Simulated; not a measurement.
`B[SiH](N)F` + HI → `B[SiH](F)I` + NH₃ at 400 K and 1 bar (ligand exchange at the Si–N bond).

Program: an electronic-structure code. Geometries: PBE0-D4/def2-TZVP. ΔE: electronic, gas phase. CBS: MP2 limit from def2 TZ/QZ plus the TZ coupled-cluster correction, frozen cores. This one scheme is used for every species. def2 core potentials past Kr. For I outer-core shells are correlated without core-valence functions, which leaves a few kJ/mol of doubt a bond. Each species was taken in one conformer, which may not be the lowest. Close contacts that the SMILES don't draw, and that count in the energies: I···B 2.62 Å in `B[SiH](F)I`.

| species | CCSD(T)/CBS energy (Eh) | H − E (kJ/mol) | S (J/(mol·K)) |
| --- | --- | --- | --- |
| `B[SiH](N)F` | -471.43743 | 183.2 | 354.7 |
| HI | -298.03592 | 25.7 | 215.0 |
| `B[SiH](F)I` | -712.97835 | 115.2 | 361.8 |
| NH₃ | -56.50880 | 104.2 | 203.1 |

H − E and S are ideal-gas, rigid-rotor, harmonic terms from PBE0-D4/def2-TZVP, for one conformer and one mirror image of each species. 1 Eh = 2625.50 kJ/mol, R = 8.31446 J/(mol·K).

Problem. By hand: ΔE, ΔH, ΔS and ΔG.

Solution. ΔE = (-712.97835) + (-56.50880) − (-471.43743) − (-298.03592) = -0.01380 Eh = -36.2 kJ/mol. Δ(H − E) = 115.2 + 104.2 − 183.2 − 25.7 = 10.5, so ΔH = -25.7 kJ/mol. ΔS = 361.8 + 203.1 − 354.7 − 215.0 = -4.8 J/(mol·K). ΔG = -25.7 − 400 × (-4.8)/1000 = -23.8 kJ/mol.

Problem. By hand: the equilibrium constant, and the temperature at which ΔG would vanish if ΔH and ΔS stayed fixed.

Solution. log₁₀ K = −ΔG/(RT ln 10) = 3.1. ΔG = 0 at ΔH/ΔS = 5354 K, far beyond where these terms or the molecules hold.

The number of gas molecules stays the same, so ΔS is small and ΔH decides. A doubt of 5 kJ/mol in ΔE shifts log₁₀ K by 0.7 here. Other conformers and mirror images would add mixing entropy, several J/(mol·K) or more a flexible species. These are equilibria of isolated gas molecules and say nothing of rates. Largest T1 diagnostic: 0.012 (customary marks: 0.02 for closed shells, 0.045 for open ones).

Wall times of runs on species here (2 to 9 atoms): PBE0-D4/def2-TZVP relaxation (4 runs), 2 to 45 s each; PBE0-D4/def2-TZVP vibrational analysis (4 runs), 3.6 s to 2.3 min each. They ran on 2 threads of various AMD EPYC, Arm Neoverse and Intel Xeon processors (where recorded). Some hosts were shared, so the times are rough. The program was a development build.
